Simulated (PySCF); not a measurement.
## Inner-shell spinors of the heavy atoms in SMILES [F][Zr]([F])([F])[F], F$_{4}$Zr

Geometry:
```tsv
atom	x (Å)	y (Å)	z (Å)
Zr1	0.014	-0.023	-0.009
F2	-0.204	-0.115	1.872
F3	1.860	-0.032	-0.433
F4	-0.768	1.572	-0.669
F5	-0.826	-1.513	-0.824
```

Calculated values (PySCF 2.14.0): core levels, PBE0/pcJ-1 (dyall-v2z on Zr), isolated molecule, Gaussian nuclear model, structure from PBE0-D3(BJ)/def2-SVP.

Spinor energies are not binding energies: they lack relaxation and carry the functional's self-interaction error, while the splittings of deep shells compare well with spectra.

(1) List the spinor energies −ε of Zr1 between 25 eV and 9 keV with their spin–orbit splittings (spin–orbit X2C-1e with SNSO screening).

(2) What binding energies does ΔSCF with one localised hole give?

## Answers

(1) 
```json
{"shell": "2s", "−ε (eV)": "2496.9", "splitting (eV)": ""}
{"shell": "2p1/2", "−ε (eV)": "2283.5", "splitting (eV)": "85.66"}
{"shell": "2p3/2", "−ε (eV)": "2197.8", "splitting (eV)": ""}
{"shell": "3s", "−ε (eV)": "418.8", "splitting (eV)": ""}
{"shell": "3p1/2", "−ε (eV)": "339.1", "splitting (eV)": "13.85"}
{"shell": "3p3/2", "−ε (eV)": "325.2", "splitting (eV)": ""}
{"shell": "3d3/2", "−ε (eV)": "184.77", "splitting (eV)": "2.47"}
{"shell": "3d5/2", "−ε (eV)": "182.29", "splitting (eV)": ""}
{"shell": "4s", "−ε (eV)": "60.00", "splitting (eV)": ""}
{"shell": "4p1/2", "−ε (eV)": "37.95", "splitting (eV)": "1.79"}
{"shell": "4p3/2", "−ε (eV)": "36.17", "splitting (eV)": ""}
```

(2) 
```json
{"atom": "Zr1", "line": "3d5/2", "binding energy (eV)": "190.55", "−ε less binding energy (eV)": "-8.25", "partner line (eV)": "3d3/2 193.02"}
```

−ε falls short of the binding energy where the functional's self-interaction lifts the orbital by more than relaxation lowers the ion. The partner line adds the orbital splitting. Absolute values are off by a few eV, shifts between compounds are better.

Time and hardware: the PySCF run behind this (5 atoms in its input) took 2.2 min on one thread of Arm Neoverse N1, with a peak memory of 1 GiB. The host was shared with other jobs, which can slow a run.
